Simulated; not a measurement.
H2OSi, SMILES `O[SiH]` (lower singlet) (charge 0, multiplicity 1). This singlet lies 1.72 eV below the relaxed triplet at the level composite: frozen-core CCSD(T) with HF/cc-pVQZ and the correlation energy extrapolated as X^-3 from cc-pVTZ and cc-pVQZ, plus CCSDT(Q) minus CCSD(T) in cc-pVDZ.

Cartesian coordinates (Å):
```xyz
4

O     -0.6884    -0.3617    -0.0050
Si     0.5854     0.6983    -0.0050
H     -1.5507     0.0618    -0.0278
H      1.6538    -0.3984     0.0378
```
Charge 0, spin multiplicity 1.

The restricted HF start is unstable towards unrestricted orbitals.

### Question
Give the natural occupations of the active orbitals, the CASSCF energy and the corrected energy for frozen-core SC-NEVPT2@CASSCF(2e,2o)/cc-pVTZ // PBE0-D3(BJ)/def2-TZVP.

### Answer

| Property | Value |
|---|---|
| natural occupations | 1.92, 0.08 |
| CASSCF energy | -365.0137 Ha |
| corrected energy | -365.3407 Ha |
